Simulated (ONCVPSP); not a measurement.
# Before and after: ONCV potential for fermium

```
Element                 : fermium
Generator               : ONCVPSP 4.0.1
Type                    : optimised norm-conserving Vanderbilt (ONCV)
Functional              : PBEsol
Relativity              : scalar-relativistic
Frozen core             : [Xe] 4f14 5d10 5f11
Valence charge          : 11
Reference configuration : 6s2 6p6 6d1 7s1.75 7p0.25
Partial waves           : 6s+7s: rc 2.25 bohr, ncon 4, nbas 8, qcut 6.3 1/bohr, 2 projectors; 6p+7p: rc 2.55 bohr, ncon 4, nbas 8, qcut 5 1/bohr, 2 projectors; 6d: rc 3.05 bohr, ncon 3, nbas 8, qcut 5 1/bohr, 2 projectors, debl 3 Ha
Local potential         : polynomial inside 1.60 bohr (lpopt 3, dvloc0 6 Ha)
Core correction         : Teter function fitted to the true core (icmod 2), fcfact 0.15
```

Change: core correction Teter function fitted to the true core (icmod 2), fcfact 0.66.

Cutoffs: the cutoffs (Ha) at which the residual kinetic energy of the hardest occupied pseudo-wave falls to 1 and 0.1 mHa per electron; they do not see the model core or the augmentation charge, which bear on the density cutoff. Errors are all-electron minus pseudo energies relative to the spin-unpolarised reference configuration.

Problem. How do hardness, ghosts and transferability respond?

Solution. The potential gets neither clearly harder nor softer (12 Ha and 15 Ha → 12 Ha and 15 Ha); of the 4 tests that both files solve, the error grows in 0 and shrinks in 2 by more than 15 % and 0.3 meV (median size 19.5 → 6.8 meV); neither file shows a bound ghost. A model core, the more so a compact one, raises the density cutoff, which this test does not measure.

```csv
quantity,base,changed
"cutoff, loose",12 Ha,12 Ha
"cutoff, tight",15 Ha,15 Ha
bound ghosts,none,none
GHOST(+) flags under 300 eV,none,none
"error for 6s2 6p6 6d1 7s2 7p0, meV [ΔE -0.97 eV]",+0.4,+0.7
"error for 6s2 6p6 6d1 7s1 7p0, meV [ΔE 6.67 eV]",-4.4,-2.9
"error for 6s2 6p6 6d1 7s0 7p0, meV [ΔE 20.23 eV]",-35,+11
"error for 6s2 6p5 6d1 7s2 7p0, meV [ΔE 32.15 eV]",-354,-384
s: phases at 2.29 bohr within 0.05 rad from the reference energy up to (Ha; the scan ends near 5),4.4,4.4
p: phases at 2.58 bohr within 0.05 rad from the reference energy up to (Ha; the scan ends near 5),3.6,3.6
d: phases at 3.09 bohr within 0.05 rad from the reference energy up to (Ha; the scan ends near 5),4.3,4.3
"rms error of d²Exc/dni dnj with the model core, mHa",6.14,0.98
```

Of two timed runs behind this, the shorter took 8.2 s of wall time and the longer 8.7 s, on one thread (processor not recorded).
